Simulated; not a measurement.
`B[SiH2]CCl` + NH₃ → `N[SiH2]CCl` + BH₃ at 400 K and 1 bar (cleavage of the Si–B bond).

Gas-phase electronic energies from the program, PBE0-D4/def2-TZVP geometries. CCSD(T)/CBS is the MP2 limit (def2-TZVPP, def2-QZVPP) plus CCSD(T) − MP2 in def2-TZVPP, frozen cores. This one scheme is used for every species. One conformer a species, not always the lowest. Close contacts that the SMILES don't draw, and that count in the energies: Cl···B 2.22 Å in `B[SiH2]CCl`.

```csv
species,CCSD(T)/CBS energy (Eh),H − E (kJ/mol),S (J/(mol·K))
`B[SiH2]CCl`,-815.27148,203.9,356.2
NH₃,-56.50880,104.2,203.1
`N[SiH2]CCl`,-845.25405,218.6,366.3
BH₃,-26.55200,82.6,199.4
```

H − E and S are ideal-gas, rigid-rotor, harmonic terms from PBE0-D4/def2-TZVP, for one conformer and one mirror image of each species. 1 Eh = 2625.50 kJ/mol, R = 8.31446 J/(mol·K).

Task: By hand: ΔE, ΔH, ΔS and ΔG.

Result: ΔE = (-845.25405) + (-26.55200) − (-815.27148) − (-56.50880) = -0.02577 Eh = -67.7 kJ/mol. Δ(H − E) = 218.6 + 82.6 − 203.9 − 104.2 = -6.9, so ΔH = -74.6 kJ/mol. ΔS = 366.3 + 199.4 − 356.2 − 203.1 = 6.4 J/(mol·K). ΔG = -74.6 − 400 × (6.4)/1000 = -77.2 kJ/mol.

Task: By hand: the equilibrium constant, and the temperature at which ΔG would vanish if ΔH and ΔS stayed fixed.

Result: log₁₀ K = −ΔG/(RT ln 10) = 10.1. ΔH and −TΔS have one sign here, so there is no such temperature.

The number of gas molecules stays the same, so ΔS is small and ΔH decides. A doubt of 5 kJ/mol in ΔE shifts log₁₀ K by 0.7 here. Other conformers and mirror images would add mixing entropy, several J/(mol·K) or more a flexible species. Modes under 60 cm⁻¹, often nearly free rotors, make the harmonic entropy too high. These are equilibria of isolated gas molecules and say nothing of rates. Largest T1 diagnostic: 0.011 (customary marks: 0.02 for closed shells, 0.045 for open ones).

ΔS is within the doubt of such terms, so its sign, and with it that verdict, could turn.

Wall times of runs on species here (4 to 10 atoms): PBE0-D4/def2-TZVPP single point (4 runs), 0.45 to 4.1 s each; CCSD(T)/def2-QZVPP single point (2 runs), 4.6 to 10 s each; PBE0-D4/def2-TZVP relaxation (4 runs), 2 to 49 s each; MP2/def2-QZVPP single point (2 runs), 16 to 30 s each; CCSD(T)/def2-TZVPP single point (4 runs), 0.85 s to 1.9 min each; PBE0-D4/def2-TZVP vibrational analysis (4 runs), 3.5 s to 2.9 min each. They ran on 2 threads of various AMD EPYC, Arm Neoverse and Intel Xeon processors (where recorded). Some hosts were shared with other jobs. The program was a development build.
